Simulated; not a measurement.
Species: difluoro(methoxy)borane, CH3BF2O, charge 0, multiplicity 1. SMILES: COB(F)F
Structure (B3LYP-D3(BJ)/def2-TZVP minimum search):
```xyz
8

B      0.5203     0.0419    -0.1057
F      0.6107    -1.2756    -0.2944
F      1.6246     0.7613    -0.2492
O     -0.6252     0.6558     0.2181
C     -1.8617    -0.0378     0.3927
H     -2.2224     0.1546     1.4024
H     -2.5803     0.3556    -0.3254
H     -1.7443    -1.1109     0.2434
```

CCSD(T) with the program in growing basis sets, 30 correlated electrons. Correlated levels leave the core frozen unless marked. Open shells are spin-unrestricted. No spin-orbit coupling. No relativistic terms. Costs are ratios of core time to the smallest set, on shared machines of one kind, and rough; they hold the program's checks for lower states.

| basis | functions | cost over smallest | E(corr) (Eh) | electronic atomisation energy (kcal/mol) |
|---|---|---|---|---|
| cc-pVDZ | 85 | 1× | -0.8172 | 773.7 |
| cc-pVTZ | 192 | 20× | ? | ? |

What does the step to cc-pVTZ buy, and how does its cost grow by formal scaling?

Formally CCSD grows as o²v⁴ and (T) as o³v⁴; with o = 15 and v going from 65 to 172 both grow 49-fold in the last step, while integrals and the mean field grow more slowly. That step adds 232.4 mEh of correlation energy and 46.7 kcal/mol to the atomisation energy. Row: E(corr) (Eh) -1.0495, electronic atomisation energy (kcal/mol) 820.4.
